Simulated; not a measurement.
`C=N[CH](F)[GeH3]` + `CNCOC` → `CN[CH2][GeH3]` + `C=NC(F)OC`  (formal exchange of groups at a Ge–C bond)

Computed with an electronic-structure code on PBE0-D4/def2-TZVP structures; ΔE is electronic, products minus reactants. CBS: MP2 limit from def2 TZ/QZ plus the TZ coupled-cluster correction, frozen cores. Functionals use def2-TZVPP. B3LYP here is the variant with VWN-RPA as its local correlation; programs differ in this. For Ge outer-core shells are correlated without core-valence functions, which leaves a few kJ/mol of doubt a bond. Scalar relativity is left out up to krypton. Each species was taken in one conformer, which may not be the lowest.

Task: Is it downhill or uphill in electronic energy at CCSD(T)/CBS, and by how much? (An estimate is asked.)

Result: the program gave: Downhill: ΔE = -7.1 kcal/mol.

Task: What do these levels give: B3LYP-D4, ωB97X-V, B2PLYP, CCSD/def2-TZVPP, CCSD(T)/def2-TZVPP, SCS-MP2/def2-QZVPP? (Estimate.)

Result: The calculation gave: B3LYP-D4 -5.5, ωB97X-V -7.0, B2PLYP -6.7, CCSD/def2-TZVPP -7.8, CCSD(T)/def2-TZVPP -7.4, SCS-MP2/def2-QZVPP -7.3 kcal/mol.

Largest T1 diagnostic among the species: 0.012.

From PBE to PBE0 (25 % exact exchange), in def2-TZVPP and without D4, ΔE moves by −1.6 kcal/mol. In def2-TZVPP, CCSD(T) changes the Hartree–Fock value by +2.2 kcal/mol (the triples alone add +0.4 kcal/mol) and MP2 changes it by +2.1 kcal/mol.

Wall times of runs on species here (11 to 14 atoms): PBE0-D4/def2-TZVPP single point (4 runs), 1.7 to 4.1 s each; wB97X-V/def2-TZVPP single point (4 runs), 4 to 11 s each; PBE0-D4/def2-TZVP relaxation (4 runs), 26 to 39 s each; CCSD(T)/def2-TZVPP single point (4 runs), 64 s to 6.1 min each. They ran on 4 threads of various Arm Neoverse and Intel Xeon processors. The hosts were shared with other jobs. The program was a development build.
